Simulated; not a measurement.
A set of 12 reactions (ligand exchange), with CCSD(T)/CBS values in kJ/mol:

| reaction | ΔE |
| --- | --- |
| `[F][Al]([Cl])[Br]` + CH₃OH → `C[O][Al]([F])[Br]` + HCl | 22.8 |
| `C#C[SiH2][GaH2]` + `PS` → `S[PH][GaH2]` + `C#C[SiH3]` | -51.8 |
| `OC(O)[SiH2][SiH3]` + `BNCC` → `BN([SiH3])CC` + `OC(O)[SiH3]` | -32.8 |
| `[GaH2][NH]B1CS1` + `[SiH3]N[SiH3]` → `[SiH3][N]([SiH3])[GaH2]` + `NB1CS1` | -10.7 |
| `N[Si](O)(Cl)[SbH2]` + H–F → `N[Si](O)(F)Cl` + `[SbH3]` | -119.9 |
| `CBC(C)N` + `NCS` → `CBSCN` + `CCN` | -117.6 |
| `S[SiH2][GaH2]` + PH₃ → `P[SiH2][GaH2]` + H₂S | 32.3 |
| `CO[SiH](O)S` + HCl → `O[SiH](S)Cl` + CH₃OH | 6.7 |
| `O[SiH2]C[Si](O)(O)O` + `O[Si](O)(O)S` → `O[SiH2]S[Si](O)(O)O` + `C[Si](O)(O)O` | -56.6 |
| `C[O][AlH][S][SiH3]` + H₂S → `C[O][AlH][SH]` + `[SiH3]S` | 6.9 |
| `O[SiH2][Si](O)(Cl)Cl` + NH₃ → `N[Si](O)(Cl)Cl` + `O[SiH3]` | -74.5 |
| `C[NH][GaH][CH2]F` + H₂S → `F[CH2][GaH][SH]` + CH₃NH₂ | -49.3 |

Gas-phase electronic energies from the program, PBE0-D4/def2-TZVP geometries. CCSD(T)/CBS is the MP2 limit (def2-TZVPP, def2-QZVPP) plus CCSD(T) − MP2 in def2-TZVPP, frozen cores. This one scheme is used for every species. Functionals use def2-TZVPP. B3LYP here is the variant with VWN-RPA as its local correlation; programs differ in this. def2 core potentials past Kr. For Br, Ga, Sb outer-core shells are correlated without core-valence functions, which leaves a few kJ/mol of doubt a bond. Scalar relativity is left out up to krypton. Each species was taken in one conformer, which may not be the lowest. Close contacts that the SMILES don't draw, and that count in the energies: Ga···S 2.53 Å in `S[PH][GaH2]`.

**Question.** Give the mean, mean absolute and largest difference (level minus CCSD(T)/CBS, kJ/mol) for: r2SCAN-D4, B3LYP-D4, ωB97X-V, ωB97M-V, B2PLYP, PBE0, B3LYP, HF/def2-TZVPP, SCS-MP2/def2-TZVPP, CCSD/def2-TZVPP, CCSD(T)/def2-TZVPP, HF/def2-QZVPP, MP2/def2-QZVPP, HF/CBS(def2). (Best estimate.)

**Answer.** The calculation gave: 
```
             level  mean  mean absolute  largest
         r2SCAN-D4  -1.7            4.5    -11.3
          B3LYP-D4   0.4            3.5     10.3
           ωB97X-V   0.3            3.2    -12.0
           ωB97M-V  -1.2            2.9    -12.1
            B2PLYP  -1.5            4.1    -15.1
              PBE0   0.8            6.9     20.1
             B3LYP  -0.3            6.5    -18.6
     HF/def2-TZVPP  -2.7           12.4    -45.0
SCS-MP2/def2-TZVPP  -2.1            4.3    -11.5
   CCSD/def2-TZVPP  -0.5            4.4    -16.6
CCSD(T)/def2-TZVPP  -0.7            2.7    -10.6
     HF/def2-QZVPP  -2.8           12.9    -46.8
    MP2/def2-QZVPP  -2.0            3.3     -9.4
      HF/CBS(def2)  -2.8           12.9    -47.1
```

The largest T1 diagnostic in the set is 0.014, for `S[PH][GaH2]` (customary mark 0.02).

CCSD(T)/CBS is a level of theory with its own doubt, and the functionals carry their triple-zeta basis error, so these figures describe this set and don't rank the functionals.

Wall times of runs on species here (2 to 15 atoms): PBE0-D4/def2-TZVPP single point (44 runs), 0.15 to 10 s each on 2 to 4 threads, plus one NVIDIA H100 GPU for 3 of the runs; r2SCAN-D4/def2-TZVPP single point (44 runs), 0.45 to 11 s each on 2 to 4 threads, plus one NVIDIA H100 GPU for 3 of the runs; wB97X-V/def2-TZVPP single point (44 runs), 0.4 to 18 s each on 2 to 4 threads, plus one NVIDIA H100 GPU for 3 of the runs; CCSD(T)/def2-QZVPP single point (10 runs), 0.75 to 87 s each on 2 threads, plus one NVIDIA H100 GPU for 2 of the runs; CCSD(T)/def2-TZVPP single point (44 runs), 0.25 s to 24 min each on 2 to 4 threads, plus one NVIDIA H100 GPU for 6 of the runs; PBE0-D4/def2-TZVP vibrational analysis (34 runs), 1.2 s to 7.2 min each on 2 to 4 threads, plus one NVIDIA H100 GPU for one of the runs. They ran on various AMD EPYC, Arm Neoverse and Intel Xeon processors (where recorded). Some hosts and some GPUs were shared with other jobs. The program was a development build.
